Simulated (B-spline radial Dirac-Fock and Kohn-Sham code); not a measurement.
## Magnetic form factor of the 6d shell of Th²⁺

System: Th²⁺ in the configuration [Rn] 5f1 6d1, inside a Watson sphere of charge -2 and radius 2.2 Å (a model of the Madelung potential; inside it an electron's potential energy is raised by 13.1 eV).

Input file task.json (cfg lists n, l and occupation; rrms is the nuclear radius in fm):

```json
{"items": [{
  "Z": 90,
  "q": 2,
  "cfg": [[1, 0, 2], [2, 0, 2], [2, 1, 6], [3, 0, 2], [3, 1, 6], [3, 2, 10], [4, 0, 2], [4, 1, 6], [4, 2, 10], [4, 3, 14], [5, 0, 2], [5, 1, 6], [5, 2, 10], [5, 3, 1], [6, 0, 2], [6, 1, 6], [6, 2, 1]],
  "A": 232,
  "rrms": 5.7848,
  "watson": [-2, 2.2],
  "do": ["scatter"],
  "s": [0.0, 0.05, 0.1, 0.15, 0.2, 0.25, 0.3, 0.35, 0.4, 0.45, 0.5, 0.6, 0.7, 0.8, 0.9, 1.0, 1.1, 1.2, 1.4, 1.6, 1.8, 2.0, 2.5, 3.0, 3.5, 4.0, 5.0, 6.0],
  "pz": [0, 0.1, 0.14, 0.18, 0.25, 0.33, 0.45, 0.61, 0.83, 1.1, 1.5, 2.1, 2.8, 3.8, 5.1, 6.9, 9.3, 13.0, 17.0, 23.0, 31.0],
  "hv_scatter": [2000, 5000, 8047.8, 10000, 17479.3, 20000, 30000, 500000]
}]}
```

Command: `python xray_run.py task.json out`

Calculated with an atomic code on a B-spline grid, using configuration-average Dirac-Fock orbitals. ⟨j_K⟩ is the integral of the 6d radial density with the spherical Bessel function j_K(4πsr), s = sin θ/λ.

```
s (Å⁻¹)     ⟨j0⟩     ⟨j2⟩     ⟨j4⟩
      0   1.0000   0.0000   0.0000
   0.05   0.7909   0.0786   0.0036
    0.1   0.4075   0.1880   0.0307
   0.15   0.1296   0.2138   0.0717
    0.2  -0.0015   0.1738   0.1005
   0.25  -0.0365   0.1121   0.1084
    0.3  -0.0276   0.0571   0.0986
   0.35  -0.0077   0.0199   0.0784
    0.4   0.0081   0.0005   0.0555
   0.45   0.0163  -0.0064   0.0349
    0.5   0.0181  -0.0061   0.0192
    0.6   0.0121   0.0014   0.0020
    0.7   0.0039   0.0074  -0.0020
    0.8  -0.0010   0.0089  -0.0003
    0.9  -0.0024   0.0074   0.0026
      1  -0.0017   0.0047   0.0046
    1.1  -0.0002   0.0023   0.0053
    1.2   0.0012   0.0005   0.0050
    1.4   0.0025  -0.0007   0.0030
    1.6   0.0022  -0.0002   0.0010
```

Radial moments of the shell: ⟨r²⟩ = 13.06, ⟨r⁴⟩ = 350.8, ⟨r⁶⟩ = 18010 in powers of bohr.
